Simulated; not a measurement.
Program: an electronic-structure code.

Input file:

```yaml
crystal:
  periodic: [false, false, false]
  atoms:
    - { symbol: C, position_ang: [-0.056892, 1.509909, -0.037591] }
    - { symbol: "N", position_ang: [0.540718, 0.305461, 0.462754] }
    - { symbol: C, position_ang: [0.101763, -0.803271, 0.065852] }
    - { symbol: Se, position_ang: [0.869143, -2.420102, 0.70851] }
    - { symbol: H, position_ang: [-0.883145, 1.340193, -0.757174] }
    - { symbol: H, position_ang: [-0.442087, 2.106814, 0.80519] }
    - { symbol: H, position_ang: [0.714092, 2.126837, -0.527484] }
    - { symbol: H, position_ang: [-0.729172, -0.930592, -0.658032] }
    - { symbol: H, position_ang: [-0.025919, -3.281449, -0.079125] }
basis:
  gaussian: { orbitals: def2-SVP }
hamiltonian:
  xc: pbe0
  dispersion: d4
neb:
  order_check: false
  images: 7
  f_tol: 0.03
  max_iterations: 8
  final_atoms:
    - { symbol: C, position_ang: [-0.12999372, 2.24206686, -0.05245363] }
    - { symbol: "N", position_ang: [-0.48591451, 0.88865109, -0.19900799] }
    - { symbol: C, position_ang: [-0.77203367, -0.2406891, -0.31659747] }
    - { symbol: Se, position_ang: [0.84974117, -3.00391487, 0.33511165] }
    - { symbol: H, position_ang: [-0.82705507, 2.88152322, -0.61357902] }
    - { symbol: H, position_ang: [-0.16191746, 2.52978401, 1.00860086] }
    - { symbol: H, position_ang: [0.88805253, 2.40912992, -0.43348707] }
    - { symbol: H, position_ang: [1.19977745, -4.42985797, 0.46604248] }
    - { symbol: H, position_ang: [-0.47215572, -3.32289317, -0.21172982] }
  initial_path: idpp
  relax_end_points: true
```

Run as:

```bash
$ dft run input.yaml --threads 2 --pin off --max-ram 3072MiB --backend cpu --events-out ev --progress --plain --runs-dir out
```

What happens when this is run?

The input was rejected before any iteration.

```
Error: invalid value for `basis.gaussian`: such a run doesn't read neb.relax_end_points; remove what it names
```

Cost: the PBE0-D4/def2-SVP path search behind this (9 atoms in its input) lasted 0.03 s of wall time on 2 threads of Intel Xeon Platinum 8259CL (Skylake/Cascade Lake). The host was shared, so the time is rough. The program was a development build.
